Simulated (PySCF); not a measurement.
Br₂GeO. Atoms are numbered in the order given.

```xyz
4

Ge     0.0000     0.0000     0.7355
O      0.0000     0.0000     2.3700
Br     0.0000     1.8604    -0.6071
Br     0.0000    -1.8604    -0.6071
```
Charge 0, spin multiplicity 1.

The structure is a stationary point at B3LYP-D3(BJ)/def2-SVP.

Computed with PySCF with PBE/def2-TZVP.

Atomic charges (e):

```json
[
 {"atom": "Ge1", "IAO": "0.93", "meta-Löwdin": "0.92", "Löwdin": "?"},
 {"atom": "O2", "IAO": "-0.64", "meta-Löwdin": "-0.62", "Löwdin": "?"},
 {"atom": "Br3", "IAO": "-0.15", "meta-Löwdin": "-0.15", "Löwdin": "?"},
 {"atom": "Br4", "IAO": "-0.15", "meta-Löwdin": "-0.15", "Löwdin": "?"}
]
```

Q: Some entries are withheld; supply them. (Estimate from the structure and the level; the computed values follow.)

A: 
- Ge1, Löwdin: -0.07
- O2, Löwdin: -0.26
- Br3, Löwdin: 0.17
- Br4, Löwdin: 0.17
